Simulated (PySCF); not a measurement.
H5ClGaN, singlet, at a GFN2-xTB geometry (such geometries of metal compounds can be far from the true shape); PySCF with BHANDHLYP/6-31G, TDA.

A correct input:

Input for PySCF:
```python
from pyscf import gto, scf, dft, tdscf

mol = gto.Mole()
mol.atom = '''
    Ga   -0.371945   -0.398094    0.293021
    H     0.202844   -1.422217    1.306234
    H    -1.845003   -0.584732   -0.155397
    Cl    0.382334    1.539885    0.346647
    N     0.616155   -1.149985   -1.522194
    H     0.357048   -0.572219   -2.321863
    H     0.373848   -2.115765   -1.736078
    H     1.628787   -1.092308   -1.414171
'''
mol.basis = '6-31g'
mol.charge = 0
mol.spin = 0
mol.verbose = 4
mol.build()

mf = dft.RKS(mol)
mf.xc = 'bhandhlyp'
mf.kernel()
td = mf.TDA()
td.nstates = 5
td.kernel()
td.analyze()
```

It converges to -2442.42685 Eh.

Edit:
```diff
 mf.xc = 'bhandhlyp'
+mf.max_cycle = 2
 mf.kernel()
```

Question: What does the program do after this edit?

Answer: The response ran on an unconverged SCF. The run doesn't converge: `WARN: Ground state SCF is not converged`.

Edit:
```diff
 td = mf.TDA()
-td.nstates = 5
+td.nstate = 5
 td.kernel()
```

Question: What does the program do after this edit?

Answer: td.nstate is no attribute, so the default of three states ran. The run ends without an error and gives excitation energies of 6.79, 7.49, 7.99 eV, where the correct input gives 6.79, 7.49, 7.99, 8.34, 8.47 eV.

Edit:
```diff
 '''
-mol.basis = '6-31g'
+mol.basis = 'sto-3g'
 mol.charge = 0
```

Question: What does the program do after this edit?

Answer: A minimal basis was used for excited states. The run ends without an error and gives excitation energies of 2.77, 2.86, 3.06, 3.21, 3.29 eV, where the correct input gives 6.79, 7.49, 7.99, 8.34, 8.47 eV.
